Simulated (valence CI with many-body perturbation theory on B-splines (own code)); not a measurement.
## Forbidden lines of Md94+

Method: relativistic CI+MBPT: five valence electrons over a frozen Dirac-Fock core [He], radial functions for each j: 9 s, 9 p, 8 d, 6 f, 3 g, 1 h, with the one-electron correlation potential Σ1, the two-electron term Σ2, the three-electron term Σ3, Breit, model QED; selected CI, second order for the rest (own B-spline code, finite nucleus).

The last digits are not significant, and no measured levels were compared; by estimate large intervals hold to a few tenths of a per cent, small ones and those within an open d or f shell to about a per cent. Among the levels kept, up to 1500 cm⁻¹ of a level comes from second order outside the variational space, and about a tenth of that is noise between levels of different J, which matters for small intervals.

Lines 1 to 50 of 74 in falling wavelength, among levels below 25466 eV, chosen from the decays that carry over 1 % of a level's rate. Wavelengths and rates use the calculated energies. Electric multipoles are in the length gauge, E1 and E2 with the static RPA response of the core. S is in atomic units (e²a₀⁴ for E2 and M2, e²a₀⁶ for E3), for M1 in squared Bohr magnetons. Weak lines are less certain than strong ones. Lines between different terms over intervals too small for the method are left out, as are lines whose strength nearly cancels. The highest levels of a list are the least certain.

Levels are named by their leading jj configuration (3d3/2^4 stands for four electrons in 3d with j = 3/2), which in mixed levels can hold well under half, so a name can repeat and another be missing. Letters in brackets count levels of one name in rising energy.

| λ vac (nm) | Upper | Lower | Type | A (s⁻¹) | S (a.u.) |
| --- | --- | --- | --- | --- | --- |
| 0.1956 | (2s^2 2p1/2 2p3/2^2) J=3/2 | (2s^2 2p1/2^2 2p3/2) J=3/2 | M1 | 2.10e+12 | 2.33e+00 |
| 0.1950 | (2s^2 2p1/2 2p3/2^2) J=5/2 | (2s^2 2p1/2^2 2p3/2) J=3/2 | M1 | 3.47e+11 | 5.73e-01 |
| 0.1950 | (2s^2 2p1/2 2p3/2^2) J=5/2 | (2s^2 2p1/2^2 2p3/2) J=3/2 | E2 | 5.33e+10 | 8.05e-06 |
| 0.1948 | (2s^2 2p1/2 2p3/2 3p3/2) J=5/2 [a] | (2s^2 2p1/2^2 3p3/2) J=3/2 | M1 | 1.33e+12 | 2.18e+00 |
| 0.1947 | (2s^2 2p1/2 2p3/2 3p3/2) J=1/2 [a] | (2s^2 2p1/2^2 3p3/2) J=3/2 | M1 | 1.00e+12 | 5.49e-01 |
| 0.1946 | (2s^2 2p3/2^3) J=3/2 | (2s^2 2p1/2 2p3/2^2) J=1/2 | M1 | 5.29e+11 | 5.78e-01 |
| 0.1945 | (2s^2 2p1/2 2p3/2 3p1/2) J=1/2 | (2s^2 2p1/2^2 3p1/2) J=1/2 | M1 | 1.42e+12 | 7.76e-01 |
| 0.1944 | (2s^2 2p1/2 2p3/2 3p1/2) J=3/2 [a] | (2s^2 2p1/2^2 3p1/2) J=1/2 | M1 | 9.91e+11 | 1.08e+00 |
| 0.1943 | (2s^2 2p1/2 2p3/2 3d5/2) J=9/2 | (2s^2 2p1/2^2 3d5/2) J=5/2 | E2 | 2.93e+10 | 7.25e-06 |
| 0.1932 | (2s^2 2p1/2 2p3/2 3p3/2) J=3/2 [b] | (2s^2 2p1/2^2 3p3/2) J=3/2 | M1 | 8.48e+11 | 9.07e-01 |
| 0.1922 | (2s^2 2p1/2 2p3/2^2) J=1/2 | (2s^2 2p1/2^2 2p3/2) J=3/2 | M1 | 1.09e+12 | 5.72e-01 |
| 0.1922 | (2s^2 2p1/2 2p3/2^2) J=1/2 | (2s^2 2p1/2^2 2p3/2) J=3/2 | E2 | 4.10e+10 | 1.92e-06 |
| 0.1918 | (2s^2 2p3/2^3) J=3/2 | (2s^2 2p1/2 2p3/2^2) J=5/2 | M1 | 5.52e+11 | 5.77e-01 |
| 0.1918 | (2s^2 2p3/2^3) J=3/2 | (2s^2 2p1/2 2p3/2^2) J=5/2 | E2 | 8.70e+10 | 8.06e-06 |
| 0.1915 | (2s^2 2p1/2 2p3/2 3p1/2) J=3/2 [b] | (2s^2 2p1/2^2 3p1/2) J=1/2 | M1 | 4.39e+11 | 4.57e-01 |
| 0.1912 | (2s^2 2p3/2^3) J=3/2 | (2s^2 2p1/2 2p3/2^2) J=3/2 | M1 | 2.19e+12 | 2.27e+00 |
| 0.07700 | (2s^2 2p1/2 2p3/2 3p1/2) J=1/2 | (2s^2 2p1/2 2p3/2^2) J=1/2 | M1 | 5.40e+11 | 1.83e-02 |
| 0.07698 | (2s^2 2p1/2 2p3/2 3p1/2) J=3/2 [a] | (2s^2 2p1/2 2p3/2^2) J=1/2 | E2 | 1.48e+12 | 1.43e-06 |
| 0.07698 | (2s^2 2p1/2 2p3/2 3p1/2) J=3/2 [a] | (2s^2 2p1/2 2p3/2^2) J=1/2 | M1 | 2.99e+11 | 2.02e-02 |
| 0.07694 | (2s^2 2p1/2 2p3/2 3p1/2) J=5/2 | (2s^2 2p1/2 2p3/2^2) J=1/2 | E2 | 3.30e+12 | 4.77e-06 |
| 0.07663 | (2s^2 2p1/2^2 3p1/2) J=1/2 | (2s^2 2p1/2^2 2p3/2) J=3/2 | E2 | 1.69e+13 | 7.98e-06 |
| 0.07663 | (2s^2 2p1/2^2 3p1/2) J=1/2 | (2s^2 2p1/2^2 2p3/2) J=3/2 | M1 | 1.63e+12 | 5.43e-02 |
| 0.07655 | (2s^2 2p1/2 2p3/2 3p1/2) J=1/2 | (2s^2 2p1/2 2p3/2^2) J=5/2 | E2 | 3.43e+12 | 1.61e-06 |
| 0.07653 | (2s^2 2p1/2 2p3/2 3p1/2) J=3/2 [a] | (2s^2 2p1/2 2p3/2^2) J=5/2 | M1 | 1.04e+12 | 6.91e-02 |
| 0.07653 | (2s^2 2p1/2 2p3/2 3p1/2) J=3/2 [a] | (2s^2 2p1/2 2p3/2^2) J=5/2 | E2 | 3.04e+11 | 2.85e-07 |
| 0.07652 | (2s^2 2p1/2 2p3/2 3p1/2) J=3/2 [b] | (2s^2 2p1/2 2p3/2^2) J=1/2 | E2 | 1.82e+12 | 1.71e-06 |
| 0.07649 | (2s^2 2p1/2 2p3/2 3p1/2) J=5/2 | (2s^2 2p1/2 2p3/2^2) J=5/2 | E2 | 9.54e+12 | 1.34e-05 |
| 0.07649 | (2s^2 2p1/2 2p3/2 3p1/2) J=5/2 | (2s^2 2p1/2 2p3/2^2) J=5/2 | M1 | 7.73e+11 | 7.70e-02 |
| 0.07647 | (2s^2 2p1/2 2p3/2 3p1/2) J=1/2 | (2s^2 2p1/2 2p3/2^2) J=3/2 | E2 | 5.15e+12 | 2.41e-06 |
| 0.07647 | (2s^2 2p1/2 2p3/2 3p1/2) J=1/2 | (2s^2 2p1/2 2p3/2^2) J=3/2 | M1 | 1.38e+12 | 4.59e-02 |
| 0.07645 | (2s^2 2p1/2 2p3/2 3p1/2) J=3/2 [a] | (2s^2 2p1/2 2p3/2^2) J=3/2 | E2 | 9.79e+12 | 9.13e-06 |
| 0.07641 | (2s^2 2p1/2 2p3/2 3p1/2) J=5/2 | (2s^2 2p1/2 2p3/2^2) J=3/2 | E2 | 2.39e+12 | 3.33e-06 |
| 0.07608 | (2s^2 2p1/2 2p3/2 3p1/2) J=3/2 [b] | (2s^2 2p1/2 2p3/2^2) J=5/2 | E2 | 9.28e+12 | 8.45e-06 |
| 0.07608 | (2s^2 2p1/2 2p3/2 3p1/2) J=3/2 [b] | (2s^2 2p1/2 2p3/2^2) J=5/2 | M1 | 2.76e+11 | 1.80e-02 |
| 0.07600 | (2s^2 2p1/2 2p3/2 3p1/2) J=3/2 [b] | (2s^2 2p1/2 2p3/2^2) J=3/2 | E2 | 1.15e+12 | 1.04e-06 |
| 0.07600 | (2s^2 2p1/2 2p3/2 3p1/2) J=3/2 [b] | (2s^2 2p1/2 2p3/2^2) J=3/2 | M1 | 7.67e+11 | 4.99e-02 |
| 0.06945 | (2s 2p1/2^2 2p3/2 3p3/2) J=7/2 | (2s 2p1/2^2 2p3/2^2) J=3/2 | E2 | 6.09e+11 | 7.02e-07 |
| 0.06878 | (2s 2p1/2^2 2p3/2 3p3/2) J=7/2 | (2s 2p1/2^2 2p3/2^2) J=5/2 | E2 | 5.81e+12 | 6.39e-06 |
| 0.06877 | (2s^2 2p1/2 2p3/2 3p3/2) J=3/2 [b] | (2s^2 2p1/2 2p3/2^2) J=1/2 | E2 | 3.64e+12 | 2.00e-06 |
| 0.06874 | (2s^2 2p1/2 2p3/2 3p3/2) J=5/2 [b] | (2s^2 2p1/2 2p3/2^2) J=1/2 | E2 | 3.75e+12 | 3.09e-06 |
| 0.06869 | (2s 2p1/2^2 2p3/2 3p3/2) J=1/2 [b] | (2s 2p1/2^2 2p3/2^2) J=3/2 | E2 | 1.14e+13 | 3.10e-06 |
| 0.06864 | (2s^2 2p1/2^2 3p3/2) J=3/2 | (2s^2 2p1/2^2 2p3/2) J=3/2 | E2 | 9.40e+12 | 5.11e-06 |
| 0.06861 | (2s^2 2p1/2 2p3/2 3p3/2) J=5/2 [a] | (2s^2 2p1/2 2p3/2^2) J=5/2 | E2 | 1.49e+12 | 1.21e-06 |
| 0.06859 | (2s^2 2p1/2 2p3/2 3p3/2) J=1/2 [a] | (2s^2 2p1/2 2p3/2^2) J=5/2 | E2 | 2.10e+12 | 5.71e-07 |
| 0.06857 | (2s^2 2p1/2 2p3/2 3p3/2) J=3/2 [a] | (2s^2 2p1/2 2p3/2^2) J=5/2 | E2 | 4.89e+12 | 2.65e-06 |
| 0.06857 | (2s^2 2p1/2 2p3/2 3p3/2) J=7/2 | (2s^2 2p1/2 2p3/2^2) J=5/2 | E2 | 6.76e+12 | 7.32e-06 |
| 0.06854 | (2s^2 2p1/2 2p3/2 3p3/2) J=5/2 [a] | (2s^2 2p1/2 2p3/2^2) J=3/2 | E2 | 5.98e+12 | 4.85e-06 |
| 0.06852 | (2s^2 2p1/2 2p3/2 3p3/2) J=1/2 [a] | (2s^2 2p1/2 2p3/2^2) J=3/2 | E2 | 5.51e+12 | 1.49e-06 |
| 0.06851 | (2s^2 2p1/2 2p3/2 3p3/2) J=3/2 [a] | (2s^2 2p1/2 2p3/2^2) J=3/2 | E2 | 2.11e+12 | 1.14e-06 |
| 0.06850 | (2s^2 2p1/2 2p3/2 3p3/2) J=7/2 | (2s^2 2p1/2 2p3/2^2) J=3/2 | E2 | 7.59e+11 | 8.18e-07 |

Time and hardware: the run behind this took 2.9 min of wall time on one thread of Arm Neoverse V1. The host was shared, so the time is rough.
